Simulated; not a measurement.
Total energies of YMe3 (C₃H₉Y) from the program at PBE-D4/def2-TZVPD, gas phase (1 Eh = 27.2114 eV = 2625.5 kJ/mol). The reference geometry is relaxed at PBE-D4/def2-SVP.

```csv
state,geometry,energy (Eh)
charge 0 singlet,reference,-157.89948
charge -1 doublet,reference,-157.92476
charge -1 doublet,relaxed at PBE-D4/def2-SVPD,-157.92695
```

In the def2 sets Y takes a core potential; there is no spin–orbit coupling.

(1) Work out the vertical electron affinity, to the doublet.

(2) How much does the charge -1 doublet relax, and what is the adiabatic electron affinity?

(1) E(charge 0 singlet) − E(charge -1 doublet) = -157.89948 − (-157.92476) = 0.02528 Eh = 0.69 eV.

(2) Relaxation: -157.92476 − (-157.92695) = 0.00219 Eh = 0.06 eV. Adiabatic electron affinity: 0.02747 Eh = 0.75 eV, without zero-point energy. 

At PBE-D4/def2-TZVPD the highest occupied level of the charge -1 doublet lies above zero (up to 1.33 eV). By energy differences its removal costs 0.69 eV (vertical, to the charge 0 singlet, at PBE-D4/def2-TZVPD); a positive level beside a positive removal energy at the same level points to self-interaction error. At PBE-D4/def2-TZVPD the highest occupied level of the relaxed charge -1 doublet lies above zero (up to 1.25 eV). By energy differences its removal costs 0.75 eV (each at its own geometry, to the charge 0 singlet, at PBE-D4/def2-TZVPD); the vertical value is larger still, so the positive level points to self-interaction error.

Cost: 3 timed runs behind this (PBE-D4/def2-TZVPD single point; inputs of 13 atoms) needed 2.7 to 6 s of wall time each, on 4 threads of Arm Neoverse V1. Launch command: `dft run in.yaml --threads 4 --pin off --events-out ev --progress --plain --max-ram 3916MiB`. The hosts were shared, so the times are rough. The program was a development build.
